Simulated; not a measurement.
A set of 12 reactions (ligand exchange), with CCSD(T)/CBS values in kJ/mol:

```tsv
reaction	ΔE
`[SiH3][SiH]1[SiH2]S1` + H₂Te → `[SiH3][TeH]` + `[SiH2]1[SiH2]S1`	-46.9
`N[SiH](F)Cl` + HBr → `N[SiH](F)Br` + HCl	5.1
`[OH][Ge][OH]` + HBr → `[OH][Ge][Br]` + H₂O	-56.8
`CB(Cl)[SiH2]O` + `CCO` → `CCOB(C)Cl` + `O[SiH3]`	-172.5
`C/C=C\BCl` + CH₃SH → `CSBCl` + `C=CC`	-61.3
`[NH2][Mg][Cl]` + CH₃SH → `C[S][Mg][NH2]` + HCl	86.7
`CN[SiH2]OC` + PH₃ → `CO[SiH2]P` + CH₃NH₂	47.4
`[F][Ge][N]([SiH3])[SiH3]` + `CC(C)(C)O` → `CC(C)(C)[O][Ge][F]` + `[SiH3]N[SiH3]`	-13.2
`[Cl][SnH2][Si](Cl)(Cl)Cl` + `C[SeH]` → `C[Se][SnH2][Cl]` + `Cl[SiH](Cl)Cl`	-63.4
`C[N](C)[Ga]([Cl])[Cl]` + `O=C/C=C\O` → `[Cl][Ga-]1([Cl])[O]C=CC=[O+]1` + `CNC`	-110.1
`N[SiH](F)Cl` + `N[SiH](S)Cl` → `N[Si@H](F)S[Si@@H](N)Cl` + HCl	38.0
`F[Si](F)(F)[GeH3]` + H–F → `F[Si](F)(F)F` + GeH₄	-138.6
```

Calculated with an electronic-structure code (gas phase, PBE0-D4/def2-TZVP geometries, no zero-point term in ΔE). CBS: MP2 limit from def2 TZ/QZ plus the TZ coupled-cluster correction, frozen cores. This one scheme is used for every species. Double bonds are as drawn, so ΔE can hold a change between cis and trans. DFT in def2-TZVPP. B3LYP here is the variant with VWN-RPA as its local correlation; programs differ in this. Elements past krypton have def2 core potentials. For Br, Ga, Ge, Mg, Se, Sn, Te outer-core shells are correlated without core-valence functions, which leaves a few kJ/mol of doubt a bond. Scalar relativity is left out up to krypton. Each species was taken in one conformer, which may not be the lowest.

(1) Give the mean, mean absolute and largest difference (level minus CCSD(T)/CBS, kJ/mol) for: PBE-D4, r2SCAN-D4, PBE0-D4, B3LYP-D4, ωB97M-V, PBE0, B3LYP, MP2/def2-TZVPP, SCS-MP2/def2-TZVPP, CCSD/def2-TZVPP, CCSD(T)/def2-TZVPP, HF/def2-QZVPP, MP2/def2-QZVPP, SCS-MP2/def2-QZVPP. (Estimate.)

The largest T1 diagnostic in the set is 0.018, for `O=C/C=C\O` (customary mark 0.02).

CCSD(T)/CBS is a level of theory with its own doubt, and the functionals carry their triple-zeta basis error, so these figures describe this set and don't rank the functionals.

Results:

(1) The calculation gave: 
```tsv
level	mean	mean absolute	largest
PBE-D4	3.8	9.0	22.8
r2SCAN-D4	-0.2	2.9	-6.2
PBE0-D4	1.5	5.2	12.9
B3LYP-D4	0.7	3.7	-8.7
ωB97M-V	0.3	3.2	-6.8
PBE0	1.9	4.5	10.1
B3LYP	1.5	3.9	12.8
MP2/def2-TZVPP	-1.2	2.8	-9.3
SCS-MP2/def2-TZVPP	-0.9	4.6	-12.1
CCSD/def2-TZVPP	0.3	4.5	-12.0
CCSD(T)/def2-TZVPP	0.5	3.2	-6.9
HF/def2-QZVPP	-5.2	16.1	-46.6
MP2/def2-QZVPP	-1.4	2.8	-7.9
SCS-MP2/def2-QZVPP	-1.2	4.2	-10.6
```

Wall times of runs on species here (2 to 16 atoms): PBE-D4/def2-TZVPP single point (43 runs), 0.2 to 11 s each on 2 to 8 threads, plus one NVIDIA H100 GPU for 6 of the runs; r2SCAN-D4/def2-TZVPP single point (43 runs), 0.45 to 12 s each on 2 to 8 threads, plus one NVIDIA H100 GPU for 6 of the runs; MP2/def2-QZVPP single point (31 runs), 3.7 to 52 s each on 2 to 8 threads, plus one NVIDIA H100 GPU for 5 of the runs; PBE0-D4/def2-TZVP vibrational analysis (35 runs), 0.8 s to 4 min each on 2 to 8 threads, plus one NVIDIA H100 GPU for 2 of the runs. They ran on various AMD EPYC, Arm Neoverse and Intel Xeon processors (where recorded). Some hosts and some GPUs were shared, and the program was a development build.
